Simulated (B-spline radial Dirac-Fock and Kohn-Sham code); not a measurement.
**Magnetic form factor of the 6d shell of Es**

System: neutral einsteinium, 1s2 2s2 2p6 3s2 3p6 3d10 4s2 4p6 4d10 4f14 5s2 5p6 5d10 5f9 6s2 6p6 6d2 7s2 (an excited configuration).

The run's input, task.json:

```json
{"items": [{
  "Z": 99,
  "q": 0,
  "cfg": [[1, 0, 2], [2, 0, 2], [2, 1, 6], [3, 0, 2], [3, 1, 6], [3, 2, 10], [4, 0, 2], [4, 1, 6], [4, 2, 10], [4, 3, 14], [5, 0, 2], [5, 1, 6], [5, 2, 10], [5, 3, 9], [6, 0, 2], [6, 1, 6], [6, 2, 2], [7, 0, 2]],
  "A": 252,
  "rrms": 5.8505,
  "do": ["scatter"],
  "s": [0.0, 0.09, 0.11, 0.13, 0.15, 0.17, 0.2, 0.24, 0.28, 0.32, 0.38, 0.44, 0.52, 0.6, 0.7, 0.82, 0.96, 1.12, 1.31, 1.53, 1.78, 2.08, 2.43],
  "pz": [0, 0.1, 0.15, 0.21, 0.31, 0.46, 0.67, 0.97, 1.4, 2.1, 3.0, 4.4, 6.5, 9.5, 14.0, 20.0, 30.0, 43.0, 63.0, 92.0, 130.0],
  "hv_scatter": [5000, 17479.3, 20000, 30000, 100000, 200000, 500000, 1000000]
}]}
```

Command: `python xray_run.py task.json out`

These are calculated numbers from a radial atomic solver; the model is configuration-average Dirac-Fock orbitals. ⟨j_K⟩ is the integral of the 6d radial density with the spherical Bessel function j_K(4πsr), s = sin θ/λ.

```csv
s (Å⁻¹),⟨j0⟩,⟨j2⟩,⟨j4⟩
0,1.0000,0.0000,0.0000
0.09,0.5895,0.1434,0.0140
0.11,0.4587,0.1775,0.0252
0.13,0.3403,0.2007,0.0389
0.15,0.2394,0.2126,0.0535
0.17,0.1574,0.2142,0.0676
0.2,0.0681,0.2015,0.0859
0.24,0.0001,0.1676,0.1016
0.28,-0.0279,0.1271,0.1068
0.32,-0.0326,0.0887,0.1035
0.38,-0.0208,0.0432,0.0881
0.44,-0.0045,0.0146,0.0676
0.52,0.0105,-0.0027,0.0411
0.6,0.0157,-0.0057,0.0208
0.7,0.0131,-0.0013,0.0056
0.82,0.0061,0.0048,-0.0012
0.96,0.0000,0.0077,-0.0008
1.12,-0.0019,0.0063,0.0023
1.31,-0.0004,0.0026,0.0045
1.53,0.0018,-0.0001,0.0041
```

Radial moments of the shell: ⟨r²⟩ = 9.228, ⟨r⁴⟩ = 169.0, ⟨r⁶⟩ = 5635 in powers of bohr.
